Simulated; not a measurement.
Reactions of Cl₂F₂H₃NSi₂, SMILES `F[SiH](F)N[SiH](Cl)Cl`.

Program: an electronic-structure code. Geometries: PBE0-D4/def2-TZVP. ΔE: electronic, gas phase. CBS: MP2 limit from def2 TZ/QZ plus the TZ coupled-cluster correction, frozen cores. This one scheme is used for every species. Functionals use def2-TZVPP. def2 core potentials past Kr. For Ge, I outer-core shells are correlated without core-valence functions, which leaves a few kJ/mol of doubt a bond. Scalar relativity is left out up to krypton. Each species was taken in one conformer, which may not be the lowest.

```csv
reaction,MP2/CBS(def2) (eV),r2SCAN-D4 (eV),ωB97X-V (eV)
`F[SiH](F)N[SiH](Cl)Cl` + `C[SiH](F)C#N` → `N#C[SiH](F)F` + `C[SiH](F)N[SiH](Cl)Cl`,0.14,0.16,0.15
`F[SiH](F)N[SiH](Cl)Cl` + `O[SiH](O)C#C[SiH3]` → `F[SiH](F)C#C[SiH3]` + `O[SiH](O)N[SiH](Cl)Cl`,0.01,0.01,0.02
`F[SiH](F)N[SiH](Cl)Cl` + `C=C[SiH2]O` → `C=C[SiH2]O[SiH](F)F` + `N[SiH](Cl)Cl`,-0.66,-0.67,-0.67
`F[SiH](F)N[SiH](Cl)Cl` + `O[SiH2]F` → `F[SiH2]O[SiH](F)F` + `N[SiH](Cl)Cl`,-0.59,-0.59,-0.59
`F[SiH](F)N[SiH](Cl)Cl` + H₂ → `Cl[SiH2]Cl` + `N[SiH](F)F`,0.63,0.57,0.51
`F[SiH](F)N[SiH](Cl)Cl` + `C=C[SiH2]S` → `C=C[SiH2]S[SiH](F)F` + `N[SiH](Cl)Cl`,0.05,0.03,0.06
`F[SiH](F)N[SiH](Cl)Cl` + `[GeH3][I]` → `Cl[SiH](Cl)I` + `F[SiH](F)[NH][GeH3]`,0.60,0.69,0.68
`F[SiH](F)N[SiH](Cl)Cl` + `[OH][GeH3]` → `Cl[SiH](Cl)[O][GeH3]` + `N[SiH](F)F`,-0.66,-0.65,-0.66
`F[SiH](F)N[SiH](Cl)Cl` + `O[SiH2]S` → `O[SiH2]S[SiH](Cl)Cl` + `N[SiH](F)F`,-0.07,-0.03,0.01
`F[SiH](F)N[SiH](Cl)Cl` + `O[SiH2]O` → `O[SiH](O)[SiH](Cl)Cl` + `N[SiH](F)F`,0.91,0.78,0.79
```

Question: Give the CCSD(T)/CBS values in the same order. (Best estimate.)

Answer: The calculation gave: 0.14, 0.01, -0.67, -0.60, 0.55, 0.09, 0.64, -0.66, 0.00, 0.84 eV.

Largest T1 diagnostic: 0.013, for `N#C[SiH](F)F`.

Wall times of runs on species here (2 to 13 atoms): PBE0-D4/def2-TZVPP single point (26 runs), 0.05 to 8 s each on 2 to 4 threads, plus one NVIDIA H100 GPU for 8 of the runs; PBE0-D4/def2-TZVP vibrational analysis (18 runs), 0.15 s to 4 min each on 2 to 4 threads, plus one NVIDIA H100 GPU for one of the runs. They ran on various AMD EPYC, Arm Neoverse and Intel Xeon processors (where recorded). Some hosts and some GPUs were shared, so the times are rough. The program was a development build.
